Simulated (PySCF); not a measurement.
Al(H)2(Me)(AsH3) (CH8AlAs), SMILES [AsH3].[CH3][AlH2] (of its parts, which are bonded in the computed structure), neutral, multiplicity 1. Atoms are numbered in the order given.

```xyz
11

Al     0.7820    -1.3830     0.0000
H      1.6027    -1.2326     1.3707
H      1.6027    -1.2326    -1.3707
C     -0.9307    -2.3644     0.0000
H     -0.7328    -3.4509     0.0000
H     -1.5443    -2.1572    -0.8923
H     -1.5443    -2.1572     0.8923
As    -0.0910     1.1177     0.0000
H     -0.9450     1.6396     1.1331
H     -0.9450     1.6396    -1.1331
H      0.9273     2.2332     0.0000
```
Charge 0, spin multiplicity 1.

Coordinates come from a PBE0-D3(BJ)/def2-SVP optimisation.

Calculation: B3LYP/def2-TZVP run with PySCF.

ESP charges are fitted to the potential on shells at 1.4 to 2.0 van der Waals radii. Atomic charges (e):

```csv
atom,Löwdin,meta-Löwdin,Mulliken,IAO,ESP fit
Al1,-0.14,0.36,0.35,0.54,___
H2,-0.12,-0.17,-0.16,-0.23,-0.32
H3,-0.12,-0.17,-0.16,-0.23,-0.32
C4,-0.53,-0.64,-0.57,-0.79,___
H5,0.13,0.12,0.12,0.15,0.12
H6,0.13,0.11,0.11,0.14,0.10
H7,0.13,0.11,0.11,0.14,0.10
As8,0.54,0.24,0.01,0.31,___
H9,-0.01,0.01,0.07,-0.01,0.03
H10,-0.01,0.01,0.07,-0.01,0.03
H11,-0.01,0.02,0.07,0.00,0.03
```

Fill in the missing entries. (Estimate from the structure and the level; the computed values follow.)


- Al1, ESP fit: 0.73
- C4, ESP fit: -0.60
- As8, ESP fit: 0.11
